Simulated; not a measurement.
Reactions of C$_{3}$H$_{6}$BFO, SMILES `CBC(F)=CO`.

Computed with an electronic-structure code on PBE0-D4/def2-TZVP structures; ΔE is electronic, products minus reactants. CCSD(T)/CBS adds triple-zeta CCSD(T) − MP2 to the extrapolated MP2 energy (def2 sets, frozen cores). This one scheme is used for every species. Double bonds are as drawn, so ΔE can hold a change between cis and trans. Functionals use def2-TZVPP. B3LYP here is the variant with VWN-RPA as its local correlation; programs differ in this. def2 core potentials past Kr. For Ge, I outer-core shells are correlated without core-valence functions, which leaves a few kJ/mol of doubt a bond. Scalar relativity is left out up to krypton. Each species was taken in one conformer, which may not be the lowest. Close contacts that the SMILES don't draw, and that count in the energies: H···Al 1.95 Å in `CB[NH][AlH2]`; S···B 2.15 Å in `CBCS`.

```tsv
reaction	B3LYP-D4 (kJ/mol)	r2SCAN-D4 (kJ/mol)	PBE-D4 (kJ/mol)	MP2/CBS(def2) (kJ/mol)	CCSD(T)/CBS(def2) (kJ/mol)
`CB/C(F)=C\O` + H₂O → `O/C=C(\O)F` + `BC`	92	91	95	100	95
`CB/C(F)=C\O` + `C[NH][AlH2]` → `CB[NH][AlH2]` + `C/C(F)=C\O`	-127	-139	-134	-145	-142
`CB/C(F)=C\O` + `C[SiH2][SiH2][AlH2]` → `CB[SiH2][SiH2][AlH2]` + `C/C(F)=C\O`	76	73	66	73	68
`CB/C(F)=C\O` + NH₃ → `CBN` + `O/C=C\F`	-110	-107	-105	-113	-113
`CB/C(F)=C\O` + H₂S → `CBS` + `O/C=C\F`	-64	-67	-67	-74	-72
`CB/C(F)=C\O` + `N[SiH3]` → `CBN[SiH3]` + `O/C=C\F`	-104	-100	-99	-110	-110
`CB/C(F)=C\O` + `[CH3][GeH2][Cl]` → `C[BH][GeH2][CH3]` + `O/C=C(/F)Cl`	195	192	180	193	188
`CB/C(F)=C\O` + H–F → `OC=C(F)F` + `BC`	118	118	121	136	126
`CB/C(F)=C\O` + HI → `CBI` + `O/C=C\F`	-42	-45	-44	-64	-56
`CB/C(F)=C\O` + `CCS` → `CBCS` + `C/C(F)=C\O`	10	0	-4	-6	0
```

Largest T1 diagnostic: 0.014, for `CB[SiH2][SiH2][AlH2]`.

Wall-clock times of runs on species here (2 to 15 atoms): PBE-D4/def2-TZVPP single point (25 runs), 0.2 to 5.5 s each; B3LYP-D4/def2-TZVPP single point (25 runs), 0.25 to 10 s each; PBE0-D4/def2-TZVP relaxation (25 runs), 0.6 s to 1.9 min each; PBE0-D4/def2-TZVP vibrational analysis (21 runs), 0.8 s to 5.3 min each. They ran on 2 to 4 threads of various AMD EPYC, Arm Neoverse and Intel Xeon processors (where recorded). Some hosts were shared with other jobs. The program was a development build.
